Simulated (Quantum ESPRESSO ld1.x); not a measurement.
Input (ld1.x (Quantum ESPRESSO 7.5)):

```
 &input
    zed=95.0,
    iswitch=1,
    rel=2,
    dft='PZ',
    config='[Hg] 5f3 6p3',
    rel_dist='energy',
    verbosity='high',
    lsmall=.true.,
    prefix='ld1',
    max_out_wfc=37,
    file_charge='ld1.rho',
 /
```

Output (excerpt):

```
     Program LD1 v.7.5 starts

     --------------------------- All-electron run ----------------------------

     dirac relativistic calculation

     atomic number is 95.00
     dft =PZ   lsd =0 sic =0 latt =0  beta=0.20 tr2=1.0E-14
     Exchange-correlation= PZ
                           (   1   1   0   0   0   0   0)
     mesh =2145 r(mesh) =  99.29777 a.u. xmin = -8.00 dx = 0.00800
     1 Ry =  13.60569312 eV, c = 137.03599908

     n l j   nl                  e(Ry)          e(Ha)          e(eV)
     Spin orbit split results
     1 0 0.5 1S 1( 2.00)   -9215.255331024   -4607.627665512-125379.9360839
     2 0 0.5 2S 1( 2.00)   -1750.282609141    -875.141304571 -23813.8080585
     2 1 0.5 2P 1( 2.00)   -1689.640810735    -844.820405367 -22988.7343589
     2 1 1.5 2P 1( 4.00)   -1359.319849134    -679.659924567 -18494.4887233
     3 0 0.5 3S 1( 2.00)    -453.705847496    -226.852923748  -6172.9825291
     3 1 0.5 3P 1( 2.00)    -426.186537053    -213.093268526  -5798.5632363
     3 1 1.5 3P 1( 4.00)    -349.430919953    -174.715459977  -4754.2498646
     4 0 0.5 4S 1( 2.00)    -124.961028240     -62.480514120  -1700.1814026
     4 1 0.5 4P 1( 2.00)    -112.468267928     -56.234133964  -1530.2087395
     4 1 1.5 4P 1( 4.00)     -92.096261827     -46.048130913  -1253.0334762
     3 2 1.5 3D 1( 4.00)    -306.468937287    -153.234468644  -4169.7223125
     3 2 2.5 3D 1( 6.00)    -291.187759333    -145.593879666  -3961.8112947
     5 0 0.5 5S 1( 2.00)     -35.629248911     -17.814624456   -484.7606269
     5 1 0.5 5P 1( 2.00)     -30.635679977     -15.317839988   -416.8196604
     5 1 1.5 5P 1( 4.00)     -25.527584523     -12.763792262   -347.3204812
     4 2 1.5 4D 1( 4.00)     -72.395116475     -36.197558237   -984.9857384
     4 2 2.5 4D 1( 6.00)     -68.690347462     -34.345173731   -934.5797881
     6 0 0.5 6S 1( 2.00)     -12.467086479      -6.233543239   -169.6233528
     5 2 1.5 5D 1( 4.00)     -18.191211990      -9.095605995   -247.5040479
     5 2 2.5 5D 1( 6.00)     -17.410105956      -8.705052978   -236.8765589
     4 3 2.5 4F 1( 6.00)     -42.741784468     -21.370892234   -581.5316030
     4 3 3.5 4F 1( 8.00)     -41.748268491     -20.874134246   -568.0141295
     5 3 2.5 5F 1( 3.00)      -9.307204104      -4.653602052   -126.6309629
     5 3 3.5 5F 1( 0.00)      -9.179721829      -4.589860914   -124.8964782
     6 1 0.5 6P 1( 2.00)     -10.773928786      -5.386964393   -146.5867688
     6 1 1.5 6P 1( 1.00)      -9.586317894      -4.793158947   -130.4284994
     Averaged results
     1 0     1S 1( 2.00)   -9215.255331024   -4607.627665512-125379.9360839
     2 0     2S 1( 2.00)   -1750.282609141    -875.141304571 -23813.8080585
     2 1     2P 1( 6.00)   -1469.426836334    -734.713418167 -19992.5706019
     3 0     3S 1( 2.00)    -453.705847496    -226.852923748  -6172.9825291
     3 1     3P 1( 6.00)    -375.016125653    -187.508062827  -5102.3543218
     4 0     4S 1( 2.00)    -124.961028240     -62.480514120  -1700.1814026
     4 1     4P 1( 6.00)     -98.886930527     -49.443465264  -1345.4252306
     3 2     3D 1(10.00)    -297.300230514    -148.650115257  -4044.9757018
     5 0     5S 1( 2.00)     -35.629248911     -17.814624456   -484.7606269
     5 1     5P 1( 6.00)     -27.230283008     -13.615141504   -370.4868743
     4 2     4D 1(10.00)     -70.172255067     -35.086127534   -954.7421682
     6 0     6S 1( 2.00)     -12.467086479      -6.233543239   -169.6233528
     5 2     5D 1(10.00)     -17.722548369      -8.861274185   -241.1275545
     4 3     4F 1(14.00)     -42.174061053     -21.087030526   -573.8073324
     5 3     5F 1( 3.00)      -9.234357090      -4.617178545   -125.6398288
     6 1     6P 1( 3.00)      -9.982188191      -4.991094096   -135.8145892

     final scf error:  4.0E-15 reached in  30 iterations

     Etot =  -60973.072448 Ry,  -30486.536224 Ha, -829580.912498 eV

     Ekin =   76260.070694 Ry,   38130.035347 Ha, 1037571.119405 eV
     Encl = -158041.039100 Ry,  -79020.519550 Ha,-2150257.878829 eV
     Eh   =   21784.335025 Ry,   10892.167512 Ha,  296390.977233 eV
     Exc  =    -976.439068 Ry,    -488.219534 Ha,  -13285.130306 eV

     normalization and overlap integrals

     s(1S/1S) =  1.000000  <r> =   0.0130  <r2> =    0.0002  r(max) =   0.0076
     LC norm =  0.86234014 + SC norm =  0.13765986 =  1.00000000
     s(2S/2S) =  1.000000  <r> =   0.0537  <r2> =    0.0035  r(max) =   0.0459
     LC norm =  0.96736075 + SC norm =  0.03263925 =  1.00000000
     s(2P/2P) =  1.000000  <r> =   0.0433  <r2> =    0.0024  r(max) =   0.0333
     LC norm =  0.96723586 + SC norm =  0.03276414 =  1.00000000
     s(2P/2P) =  1.000000  <r> =   0.0540  <r2> =    0.0036  r(max) =   0.0420
     LC norm =  0.97268951 + SC norm =  0.02731049 =  1.00000000
     s(3S/3S) =  1.000000  <r> =   0.1402  <r2> =    0.0227  r(max) =   0.1308
     LC norm =  0.98875045 + SC norm =  0.01124955 =  1.00000000
     s(3P/3P) =  1.000000  <r> =   0.1314  <r2> =    0.0203  r(max) =   0.1208
     LC norm =  0.98879496 + SC norm =  0.01120504 =  1.00000000
     s(3P/3P) =  1.000000  <r> =   0.1506  <r2> =    0.0264  r(max) =   0.1395
     LC norm =  0.99040610 + SC norm =  0.00959390 =  1.00000000
     s(4S/4S) =  1.000000  <r> =   0.3037  <r2> =    0.1043  r(max) =   0.2912
     LC norm =  0.99586059 + SC norm =  0.00413941 =  1.00000000
     s(4P/4P) =  1.000000  <r> =   0.3015  <r2> =    0.1036  r(max) =   0.2865
     LC norm =  0.99596334 + SC norm =  0.00403666 =  1.00000000
     s(4P/4P) =  1.000000  <r> =   0.3389  <r2> =    0.1305  r(max) =   0.3205
     LC norm =  0.99658929 + SC norm =  0.00341071 =  1.00000000
     s(3D/3D) =  1.000000  <r> =   0.1296  <r2> =    0.0197  r(max) =   0.1071
     LC norm =  0.99050675 + SC norm =  0.00949325 =  1.00000000
     s(3D/3D) =  1.000000  <r> =   0.1351  <r2> =    0.0213  r(max) =   0.1115
     LC norm =  0.99090015 + SC norm =  0.00909985 =  1.00000000
     s(5S/5S) =  1.000000  <r> =   0.6240  <r2> =    0.4353  r(max) =   0.5982
     LC norm =  0.99860937 + SC norm =  0.00139063 =  1.00000000
     s(5P/5P) =  1.000000  <r> =   0.6458  <r2> =    0.4682  r(max) =   0.6127
     LC norm =  0.99870667 + SC norm =  0.00129333 =  1.00000000
     s(5P/5P) =  1.000000  <r> =   0.7232  <r2> =    0.5865  r(max) =   0.6853
     LC norm =  0.99892491 + SC norm =  0.00107509 =  1.00000000
     s(4D/4D) =  1.000000  <r> =   0.3342  <r2> =    0.1287  r(max) =   0.3079
     LC norm =  0.99679749 + SC norm =  0.00320251 =  1.00000000
     s(4D/4D) =  1.000000  <r> =   0.3452  <r2> =    0.1370  r(max) =   0.3179
     LC norm =  0.99694542 + SC norm =  0.00305458 =  1.00000000
     s(6S/6S) =  1.000000  <r> =   1.2737  <r2> =    1.7987  r(max) =   1.2191
     LC norm =  0.99958635 + SC norm =  0.00041365 =  1.00000000
     s(5D/5D) =  1.000000  <r> =   0.7938  <r2> =    0.7132  r(max) =   0.7306
     LC norm =  0.99911565 + SC norm =  0.00088435 =  1.00000000
     s(5D/5D) =  1.000000  <r> =   0.8190  <r2> =    0.7589  r(max) =   0.7544
     LC norm =  0.99916205 + SC norm =  0.00083795 =  1.00000000
     s(4F/4F) =  1.000000  <r> =   0.3310  <r2> =    0.1279  r(max) =   0.2688
     LC norm =  0.99728390 + SC norm =  0.00271610 =  1.00000000
     s(4F/4F) =  1.000000  <r> =   0.3363  <r2> =    0.1319  r(max) =   0.2731
     LC norm =  0.99734428 + SC norm =  0.00265572 =  1.00000000
     s(5F/5F) =  1.000000  <r> =   1.0455  <r2> =    1.2618  r(max) =   0.8924
     LC norm =  0.99948814 + SC norm =  0.00051186 =  1.00000000
     s(5F/5F) =  1.000000  <r> =   1.0608  <r2> =    1.2983  r(max) =   0.9068
     LC norm =  0.99950169 + SC norm =  0.00049831 =  1.00000000
     s(6P/6P) =  1.000000  <r> =   1.3647  <r2> =    2.0681  r(max) =   1.2893
     LC norm =  0.99963618 + SC norm =  0.00036382 =  1.00000000
     s(6P/6P) =  1.000000  <r> =   1.5093  <r2> =    2.5255  r(max) =   1.4421
     LC norm =  0.99969166 + SC norm =  0.00030834 =  1.00000000

     LC charge = 85.18846746 + SC charge =  0.81153254 = 86.00000000

     ------------------------ End of All-electron run ------------------------
```

Run on one thread of a shared host, so times are rough (Intel(R) Xeon(R) Processor @ 2.60GHz): 0.8 s of CPU time, 0.88 s wall, 30 iterations on 2145 mesh points.
